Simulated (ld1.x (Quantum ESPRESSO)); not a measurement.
**Building the PAW potential for Os (PBEsol, scalar-relativistic).**

* Element: osmium
* Generator: ld1.x (Quantum ESPRESSO) 7.5
* Type: PAW
* Functional: PBEsol
* Relativity: scalar-relativistic
* Frozen core: [Kr] 4d10
* Valence charge: 30
* Reference configuration: 4f13 5s2 5p6 5d7 6s2 6p0
* Partial waves: 5s (bound): rcut 1.35, rcutus 1.65 bohr; 6s (bound): rcut 1.35, rcutus 1.65 bohr; 5p (bound): rcut 1.70, rcutus 2.05 bohr; 6p (bound, empty): rcut 1.70, rcutus 2.05 bohr; 5d (bound): rcut 1.55, rcutus 2.00 bohr; 5d channel at 2.55 Ry: rcut 1.55, rcutus 2.00 bohr; 4f (bound): rcut 0.55, rcutus 0.70 bohr; 4f channel at -3.65 Ry: rcut 0.55, rcutus 0.70 bohr
* Local potential: all-electron potential smoothed inside 1.30 bohr (lloc = -2)
* Core correction: a·sin(br)/r model core inside 0.60 bohr
* Augmentation charge: BESSEL, radius 0.60 bohr

Calculated quality:

- Configuration tests: test run stopped at test 1 of 7 (negative rho)
- Lowest eigenvalue of the overlap operator: -0.17 (d channel); it is negative, so in a basis up to 400 Ry S is not positive definite and the file is unfit for use

The ghost test of this file was not conclusive. Its overlap operator is not positive definite in a basis up to 400 Ry (lowest eigenvalue p -0.07, d -0.17), so the file is unfit for use: the generalised eigenproblem breaks down once the basis is large enough, and its test numbers describe a broken file.

Generation and tests took about 2.8 s on one core of a shared server CPU.
